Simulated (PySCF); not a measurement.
Isomers C$_{5}$H$_{5}$F$_{3}$O:

A. `F[C@@H]1C(=C)[C@@H](C(F)F)O1`
B. `C=C(O/C=C/F)C(F)F`
C. `C=CC(OCF)=C(F)F`

Spectrum 1. 1H NMR (400 MHz, computed): δ 7.55 (m, 1H), 7.28 (m, 1H), 6.26 (m, 1H), 5.31 (m, 1H), 4.79 (m, 1H). 13C{1H} NMR (computed): δ 165.9 (C), 154.3 (CH), 140.0 (CH), 118.7 (CH), 93.7 (CH2).

Spectrum 2. 1H NMR (400 MHz, computed): δ 6.58 (m, 1H), 6.05 (m, 2H), 6.02 (m, 1H), 5.65 (m, 1H). 13C{1H} NMR (computed): δ 165.4 (C), 132.5 (CH), 122.7 (C), 121.7 (CH2), 103.2 (CH2).

Spectrum 3. 1H NMR (400 MHz, computed): δ 6.52 (m, 1H), 6.26 (m, 1H), 5.95 (m, 1H), 5.84 (m, 1H), 5.35 (m, 1H). 13C{1H} NMR (computed): δ 149.6 (C), 121.4 (CH2), 120.5 (CH), 118.3 (CH), 87.7 (CH).

[PySCF: GFN2-xTB geometry; PBE0/pcSseg-1 with gauge-including orbitals; isolated molecule; rapidly exchanging positions averaged; a single conformation; relativity neglected]

Chemical shifts δ = σref − σ; 1H (31.72 ppm) and 13C (186.93 ppm) vs TMS, all at this level. Splittings of carbon signals by F and P are missing where no couplings were computed. Where no couplings were computed, multiplicities follow the n + 1 count of equivalent neighbours, and m marks all less simple cases (inequivalent or close neighbours, rings, F or P nearby). Shifts are as computed. Against solution values, carbons near 30 ppm lie about +3 ppm off and those near 130 ppm about +5 ppm. Of 1211 compounds with measured shifts, 218 miss one by over three times the rms of a fit or turn the order of signals round; such compounds aren't used in these exercises.

Question: Which spectrum belongs to which compound?

Answer: 1–B, 2–C, 3–A.

- Spectrum 1 (B): 5 13C signals; δC 165.9 is an alkene carbon bearing oxygen; δC 140.0 is an alkene carbon bearing oxygen.
- Spectrum 2 (C): 5 13C signals; δC 132.5 is an alkene CH; δC 122.7 is an alkene carbon bearing oxygen.
- Spectrum 3 (A): 5 13C signals; δC 149.6 is a fully substituted alkene carbon; δC 121.4 is a terminal =CH2 carbon.

Run times: 3 timed runs behind this (PBE0/pcSseg-1 NMR shielding; inputs of 14 atoms) took 46 to 55 s of wall time each, on one thread of Arm Neoverse N1 (where recorded). Some hosts were shared, so the times are rough.
